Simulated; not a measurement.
A set of 12 reactions (ligand exchange), with CCSD(T)/CBS values in kJ/mol:

```
                                                                                reaction      ΔE
              `O[SiH](O)[SiH3]` + `C=C[Si](N)(O)F` → `C=C[Si](N)(F)O[SiH3]` + `O[SiH2]O`  -114.4
                                `F[Si](F)(F)[AlH2]` + CH₃SH → `CS[Si](F)(F)F` + `[AlH3]`   -62.8
                                                   `OCOB[SeH]` + PH₃ → `P[SeH]` + `BOCO`    48.0
                                           `FB[CH2][GeH3]` + H₂S → `FBS` + `[CH3][GeH3]`   -55.3
                         `B[O][GeH3]` + `C=CN[SiH2]Cl` → `C=C[N]([GeH3])[SiH2]Cl` + `BO`     8.2
                      `ClB[SiH]1C[SiH2]1` + `O[SiH3]` → `[SiH3]OBCl` + `C1[SiH2][SiH2]1`  -138.2
                                               `BB(C)Cl` + `N=CCl` → `B/N=C\Cl` + `CBCl`  -130.9
`[NH2][SnH]([F])[O][SiH3]` + `OC(F)[SiH3]` → `FC([SiH3])O[SiH3]` + `[NH2][SnH]([OH])[F]`    21.5
                                 `O[SiH](F)N[SiH3]` + `CBO` → `CBO[SiH](O)F` + `N[SiH3]`   -28.6
                           `O=C=NB(Cl)Cl` + `OCC(F)(F)F` → `FC(F)(F)COB(Cl)Cl` + `N=C=O`   -28.1
                            `C[B](F)[AlH2]` + `NC[SiH2]N` → `NC[SiH2][NH][AlH2]` + `CBF`  -152.4
                                       `BC(F)Cl` + `B1N[SiH2]1` → `BN1B[SiH2]1` + `FCCl`   -79.1
```

Gas-phase electronic energies from the program, PBE0-D4/def2-TZVP geometries. CCSD(T)/CBS is the MP2 limit (def2-TZVPP, def2-QZVPP) plus CCSD(T) − MP2 in def2-TZVPP, frozen cores. This one scheme is used for every species. Functionals use def2-TZVPP. B3LYP here is the variant with VWN-RPA as its local correlation; programs differ in this. Elements past krypton have def2 core potentials. For Ge, Se, Sn outer-core shells are correlated without core-valence functions, which leaves a few kJ/mol of doubt a bond. Scalar relativity is left out up to krypton. Each species was taken in one conformer, which may not be the lowest. Close contacts that the SMILES don't draw, and that count in the energies: Cl···B 2.15 Å in `BC(F)Cl`.

Task: Give the mean, mean absolute and largest difference (level minus CCSD(T)/CBS, kJ/mol) for: PBE-D4, PBE0-D4, ωB97M-V, r2SCAN, PBE0, B3LYP, HF/def2-TZVPP, MP2/def2-TZVPP, CCSD/def2-TZVPP, CCSD(T)/def2-TZVPP, HF/def2-QZVPP, SCS-MP2/def2-QZVPP, HF/CBS(def2), CCSD/CBS(def2). (Estimate.)

Result: The calculation gave: 
```csv
level,mean,mean absolute,largest
PBE-D4,7.1,11.1,30.3
PBE0-D4,4.5,6.7,19.3
ωB97M-V,-0.9,3.1,-6.8
r2SCAN,1.8,5.8,12.4
PBE0,5.2,8.2,20.7
B3LYP,0.1,7.6,21.6
HF/def2-TZVPP,-7.2,14.6,-36.6
MP2/def2-TZVPP,-3.1,4.3,-10.4
CCSD/def2-TZVPP,-0.6,2.6,-7.2
CCSD(T)/def2-TZVPP,0.2,1.1,4.3
HF/def2-QZVPP,-7.8,15.3,-37.5
SCS-MP2/def2-QZVPP,-3.8,5.1,-13.2
HF/CBS(def2),-7.9,15.5,-37.6
CCSD/CBS(def2),-0.7,2.5,-6.4
```

The largest T1 diagnostic in the set is 0.018, for `N=C=O` (customary mark 0.02).

CCSD(T)/CBS is a level of theory with its own doubt, and the functionals carry their triple-zeta basis error, so these figures describe this set and don't rank the functionals.

Wall times of runs on species here (3 to 15 atoms): PBE0-D4/def2-TZVPP single point (48 runs), 0.25 to 12 s each on 2 to 4 threads, plus one NVIDIA H100 GPU for 3 of the runs; B97M-V/def2-TZVPP single point (38 runs), 0.55 to 14 s each on 2 to 4 threads, plus one NVIDIA H100 GPU for one of the runs; wB97M-V/def2-TZVPP single point (48 runs), 0.7 to 21 s each on 2 to 4 threads, plus one NVIDIA H100 GPU for 3 of the runs; CCSD(T)/def2-QZVPP single point (12 runs), 4.9 s to 3.1 min each on 2 to 4 threads, plus one NVIDIA H100 GPU for 3 of the runs; PBE0-D4/def2-TZVP relaxation (47 runs), 0.6 s to 3.1 min each on 2 to 4 threads, plus one NVIDIA H100 GPU for 5 of the runs; PBE0-D4/def2-TZVP vibrational analysis (38 runs), 2.9 s to 3.8 min each on 2 to 4 threads, plus one NVIDIA H100 GPU for 2 of the runs. They ran on various AMD EPYC, Arm Neoverse and Intel Xeon processors (where recorded). Some hosts and some GPUs were shared, so the times are rough. The program was a development build.
